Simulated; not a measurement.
Computed with an electronic-structure code on PBE0-D4/def2-TZVP structures; ΔE is electronic, products minus reactants. CBS: MP2 limit from def2 TZ/QZ plus the TZ coupled-cluster correction, frozen cores. This one scheme is used for every species. DFT in def2-TZVPP. HSE06 is defined as in plane-wave codes. Each species was taken in one conformer, which may not be the lowest.

Reaction (hydrogenolysis of the Si–N bond): `C=N[SiH](N)F` + H₂ → `C=N[SiH2]F` + NH₃

(1) Is it downhill or uphill in electronic energy at CCSD(T)/CBS, and by how much? (Best estimate.)

(2) What do these levels give: LDA (SPW92), r2SCAN-D4, HSE06-D4, BHLYP-D4, CAM-B3LYP-D4, ωB97X-V, ωB97M-V, revPBE, PBE0, r2SCAN0, SCS-MP2/def2-TZVPP, SCS-MP2/def2-QZVPP? (An estimate is asked.)

Largest T1 diagnostic among the species: 0.013.

## Answers

(1) The calculation gave: Uphill: ΔE = +50.4 kJ/mol.

(2) Computed: LDA (SPW92) 52.5, r2SCAN-D4 53.0, HSE06-D4 46.5, BHLYP-D4 50.0, CAM-B3LYP-D4 50.5, ωB97X-V 49.1, ωB97M-V 52.2, revPBE 35.2, PBE0 42.4, r2SCAN0 51.2, SCS-MP2/def2-TZVPP 48.6, SCS-MP2/def2-QZVPP 50.2 kJ/mol.

From BLYP to BHLYP (50 % exact exchange), in def2-TZVPP and without D4, ΔE moves by +6.0 kJ/mol. At CCSD(T), def2-SVP lies −12.1 kJ/mol from the extrapolated value and def2-TZVPP −2.5 kJ/mol. Leaving LDA and LC-ωPBE aside and taking each functional with its dispersion term where it has one, the values, not all of them listed here, spread over 7.5 kJ/mol, from PBE-D4 to r2SCAN-D4. LDA lies +12.1 kJ/mol from PBE without D4.

Wall times of runs on species here (2 to 10 atoms): CCSD(T)/def2-SVP single point (4 runs), 0.1 to 3.8 s each; B3LYP-D4/def2-TZVPP single point (4 runs), 0.1 to 3.6 s each; wB97M-V/def2-TZVPP single point (4 runs), 0.15 to 9 s each; PBE0-D4/def2-TZVP vibrational analysis (4 runs), 0.15 s to 2.1 min each. They ran on 2 to 4 threads of various AMD EPYC and Arm Neoverse processors (where recorded). Some hosts were shared, so the times are rough. The program was a development build.
